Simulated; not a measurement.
Reaction (substitution at a C–Al bond): `[SiH3][CH2][AlH][Cl]` + `OC(O)=S` → `OC(=S)OC[SiH3]` + `[AlH2][Cl]`

Gas-phase electronic energies from the program, PBE0-D4/def2-TZVP geometries. CCSD(T)/CBS is the MP2 limit (def2-TZVPP, def2-QZVPP) plus CCSD(T) − MP2 in def2-TZVPP, frozen cores. This one scheme is used for every species. Functionals use def2-TZVPP. Each species was taken in one conformer, which may not be the lowest.

`[SiH3][CH2][AlH][Cl]`:

Cartesian coordinates in Å:
```
Si -0.888 -0.371 1.107
C 0.008 -0.619 -0.515
Al 1.229 0.811 -0.968
Cl 0.440 2.527 -1.890
H -1.744 0.844 1.039
H -1.745 -1.535 1.460
H 0.097 -0.174 2.209
H 0.567 -1.561 -0.459
H -0.745 -0.715 -1.305
H 2.779 0.793 -0.679
```

`OC(O)=S`:

```xyz
6

O     0.362   -0.728   -0.648
C    -0.242    0.220    0.073
O     0.472    0.520    1.142
S    -1.662    0.914   -0.308
H    -0.203   -0.903   -1.411
H     1.273   -0.022    1.153
```

`OC(=S)OC[SiH3]`:

```xyz
12

O    -2.246   -0.323    0.439
C    -1.635    0.860    0.439
S    -2.386    2.277    0.748
O    -0.352    0.774    0.163
C     0.240   -0.512   -0.099
Si    2.075   -0.234   -0.468
H    -3.171   -0.141    0.651
H     0.108   -1.165    0.768
H    -0.263   -0.987   -0.946
H     2.223    0.635   -1.661
H     2.739    0.386    0.704
H     2.668   -1.570   -0.738
```

`[AlH2][Cl]`:

Z-matrix (Å, degrees):
```
Al
Cl 1 2.097
H 1 1.575 2 117.5
H 1 1.575 2 117.5 3 -180.0
```

CCSD(T)/CBS gives +29.3 kcal/mol.

Another level gave +28.2 kcal/mol. Which?
A. MP2/def2-TZVPP
B. ωB97M-V/def2-TZVPP
C. HF/def2-TZVPP
D. B2PLYP/def2-TZVPP

D. B2PLYP 28.2, ωB97M-V 29.2, HF/def2-TZVPP 25.9, MP2/def2-TZVPP 30.6 kcal/mol.

Largest T1 diagnostic among the species: 0.016.

From PBE to PBE0 (25 % exact exchange), in def2-TZVPP and without D4, ΔE moves by +0.8 kcal/mol. In def2-TZVPP, CCSD(T) changes the Hartree–Fock value by +2.9 kcal/mol (the triples alone add +0.1 kcal/mol) and MP2 changes it by +4.7 kcal/mol.

CCSD(T)/CBS has its own doubt, a few kJ/mol and more with outer-core shells, so smaller differences from it don't rank the levels.

Wall-clock times of runs on species here (4 to 12 atoms): PBE0-D4/def2-TZVPP single point (4 runs), 0.5 to 8.5 s each on 2 to 4 threads, plus one NVIDIA H100 GPU for one of the runs; wB97M-V/def2-TZVPP single point (4 runs), 1.8 to 27 s each on 2 to 4 threads, plus one NVIDIA H100 GPU for one of the runs; CCSD(T)/def2-TZVPP single point (4 runs), 0.85 s to 6.2 min each on 2 to 4 threads, plus one NVIDIA H100 GPU for one of the runs; PBE0-D4/def2-TZVP vibrational analysis (3 runs), 2.9 s to 5.2 min each on 2 to 4 threads. They ran on various AMD EPYC, Arm Neoverse and Intel Xeon processors. The hosts and some GPUs were shared with other jobs. The program was a development build.
